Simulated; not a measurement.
`BN(C)[SiH2]F` + CH₃NH₂ → `CN[SiH2]F` + `BNC`  (ligand exchange at the Si–N bond)

Calculated with an electronic-structure code (gas phase, PBE0-D4/def2-TZVP geometries, no zero-point term in ΔE). CCSD(T)/CBS is the MP2 limit (def2-TZVPP, def2-QZVPP) plus CCSD(T) − MP2 in def2-TZVPP, frozen cores. DFT in def2-TZVPP. Each species was taken in one conformer, which may not be the lowest.

| level | ΔE (kcal/mol) |
| --- | --- |
| PBE0-D4 | -5.8 |
| PBE0 | -6.3 |
| HF/def2-QZVPP | -5.5 |
| CCSD/CBS(def2) | -4.9 |

Question: What does CCSD(T)/CBS give? (Estimate.)

Answer: the program gave: -4.7 kcal/mol. The listed levels differ from it by -1.1, -1.6, -0.8, -0.2 kcal/mol.

Largest T1 diagnostic among the species: 0.012.

The D4 term adds +1.0 kcal/mol with B3LYP and +0.5 kcal/mol with PBE0; it sums over pairs of atoms, weighted by their polarisabilities, and B3LYP, whose exchange is more repulsive, gets the larger term. In def2-TZVPP, CCSD(T) changes the Hartree–Fock value by +0.9 kcal/mol (the triples alone add +0.2 kcal/mol) and MP2 changes it by +1.0 kcal/mol.

B3LYP here is the variant with VWN-RPA as its local correlation; programs differ in this.

CCSD(T)/CBS has its own doubt, a few kJ/mol and more with outer-core shells, so smaller differences from it don't rank the levels.

Wall-clock times of runs on species here (7 to 12 atoms): PBE0-D4/def2-TZVPP single point (4 runs), 0.85 to 3.2 s each; PBE0-D4/def2-TZVP vibrational analysis (3 runs), 25 s to 3.2 min each. They ran on 2 to 4 threads of various AMD EPYC and Arm Neoverse processors (where recorded). Some hosts were shared, so the times are rough. The program was a development build.
